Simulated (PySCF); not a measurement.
A species of formula C6H7F2N has this rotational fingerprint, computed with PBE0/pcSseg-1 in PySCF (dipole) on a GFN2-xTB geometry, gas phase:

```
Rotational constants : A = 2612, B = 1242, C = 1126 MHz
Dipole components    : |μa| = 3.79 D, |μb| = 1.24 D, |μc| = 0.63 D
Inertial defect      : -151.62 u·Å²
κ                    : -0.84
```

Question: Which candidate fits, each taken in the one conformer that was computed?
A. `[CH3:1][c:2]1[cH:3][c:4]([CH2:5][F:6])[nH:7][c:8]1[F:9]` with C3–C4–C5–F6 -118°
B. `[CH3:1]/[C:2]([CH2:3][C:4]#[N:5])=[C:6](\[F:7])[CH2:8][F:9]` with C1–C2–C3–C4 108°, C2–C6–C8–F9 -55°
C. `[N:1]#[C:2][C@@H:3]1[CH2:4][C@@H:5]([F:6])[CH2:7][C@H:8]1[F:9]` with C2–C3–C4–C5 -160°, C3–C4–C5–F6 -83°, C4–C5–C7–C8 -20°, C5–C7–C8–F9 -123°
D. `[N:1]#[C:2][C@@H:3]1[CH2:4][CH2:5][C@@:6]1([F:7])[CH2:8][F:9]` with C5–C6–C8–F9 52°, C2–C3–C4–C5 -107°, C3–C4–C5–C6 -9°, C4–C5–C6–F7 127°, C2–C3–C6–C5 107°

Answer: D. It is N#C[C@@H]1CC[C@@]1(F)CF, an asymmetric top, point group C1. The candidates at the same level (rigid rotor, commonest isotopes):

| SMILES | A (MHz) | B (MHz) | C (MHz) | μa (D) | μb (D) | μc (D) | Δ (u·Å²) | point group | rotor |
| --- | --- | --- | --- | --- | --- | --- | --- | --- | --- |
| C/C(CC#N)=C(\F)CF | 1781 | 1400 | 981.2 | 1.47 | 1.50 | 1.86 | -129.66 | C1 | asymmetric top |
| N#C[C@@H]1CC[C@@]1(F)CF | 2612 | 1242 | 1126 | 3.79 | 1.24 | 0.63 | -151.62 | C1 | asymmetric top |
| N#C[C@@H]1C[C@@H](F)C[C@H]1F | 2453 | 1272 | 966.0 | 3.33 | 0.59 | 2.14 | -80.11 | C1 | asymmetric top |
| Cc1cc(CF)[nH]c1F | 3208 | 1016 | 809.4 | 0.15 | 0.36 | 1.40 | -30.69 | C1 | asymmetric top |

`C/C(CC#N)=C(\F)CF` has A 32 % too low; `N#C[C@@H]1C[C@@H](F)C[C@H]1F` has C 14 % too low; `Cc1cc(CF)[nH]c1F` has C 28 % too low. No structure here is proved a minimum.

Timing: 4 timed runs behind this (PBE0/pcSseg-1 NMR shielding; inputs of 16 atoms) took 23 to 63 s of wall time each, on one thread (processor not recorded).
